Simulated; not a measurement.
Reaction (substitution at a C–Al bond): `C[CH](C)[AlH][SH]` + `CC(C)(C)N` → `CC(C)NC(C)(C)C` + `[AlH2][SH]`

Computed with an electronic-structure code on PBE0-D4/def2-TZVP structures; ΔE is electronic, products minus reactants. CCSD(T)/CBS is the MP2 limit (def2-TZVPP, def2-QZVPP) plus CCSD(T) − MP2 in def2-TZVPP, frozen cores. This one scheme is used for every species. DFT in def2-TZVPP. Each species was taken in one conformer, which may not be the lowest.

CCSD(T)/CBS gives +12.0 kcal/mol.

Another level gave +11.7 kcal/mol. Which?
A. revPBE/def2-TZVPP
B. RPA@PBE/def2-TZVPP
C. r2SCAN/def2-TZVPP
D. BHLYP-D4/def2-TZVPP

D. BHLYP-D4 11.7, r2SCAN 13.4, RPA@PBE/def2-TZVPP 10.2, revPBE 16.1 kcal/mol.

Largest T1 diagnostic among the species: 0.011.

From BLYP to BHLYP (50 % exact exchange), in def2-TZVPP and without D4, ΔE moves by −2.2 kcal/mol. Leaving LDA and LC-ωPBE aside and taking each functional with its dispersion term where it has one, the values, not all of them listed here, spread over 3.2 kcal/mol, from B97M-V to B2PLYP. LDA lies −4.3 kcal/mol from PBE without D4. At CCSD(T), def2-SVP lies −4.2 kcal/mol from the extrapolated value and def2-TZVPP −0.8 kcal/mol.

CCSD(T)/CBS has its own doubt, a few kJ/mol and more with outer-core shells, so smaller differences from it don't rank the levels.

Wall times of runs on species here: CCSD(T)/def2-TZVPP single point (4 runs), 5.5 s to 15 min each. They ran on 2 to 6 threads of Arm Neoverse V1 (where recorded), plus one NVIDIA H100 GPU for one of the runs. Some shared hosts and GPUs; development build.
